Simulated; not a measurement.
Question: The mean radii <r> (bohr) of the occupied orbitals of an atom or ion are listed with their occupations. Calculated with a radial shooting solver on a logarithmic mesh with Libxc functionals: Dirac Kohn-Sham, RPBE, spin-unpolarised, spherical densities, finite nucleus; Fermi nuclear charge, rms radius of each element as measured or else 0.836 A^(1/3) + 0.57 fm.

orbital  occ.      <r>
1s1/2       2  0.01017
2s1/2       2  0.04172
2p1/2       2  0.03253
2p3/2       4  0.04556
3s1/2       2   0.1103
3p1/2       2   0.1021
3p3/2       4   0.1253
3d3/2       4   0.1069
3d5/2       6   0.1133
4s1/2       2   0.2368
4p1/2       2   0.2324
4p3/2       4   0.2750
4d3/2       4   0.2666
4d5/2       6   0.2781
4f5/2       6   0.2577
4f7/2       8   0.2630
5s1/2       2   0.4707
5p1/2       2   0.4792
5p3/2       4   0.5640
5d3/2       4   0.5996
5d5/2       6   0.6257
6s1/2       2   0.9784
6p1/2       2    1.052
5f5/2       6   0.7448
5f7/2       8   0.7635
6p3/2       4    1.299
7s1/2       1    2.658
6d3/2     3.6    1.837
6d5/2     5.4    2.030

Name the element and its charge. Open shells, if any, are shared by 2j + 1.

Answer: Z = 110, darmstadtium, charge 0: Ds in [Rn] 5f14 6d9 7s1. The 1s radius gives Z: for a bare nucleus <r> = (2 gamma + 1)/(2Z) with gamma = sqrt(1 - (Z/c)^2), 0.009967 bohr for Z = 110, and screening makes it slightly larger (0.01017 here). The occupations add up to 110, and the charge is Z minus that.

Cost: the run behind this took 0.28 s of wall time on one thread of Arm Neoverse N1. The host was shared with other jobs.
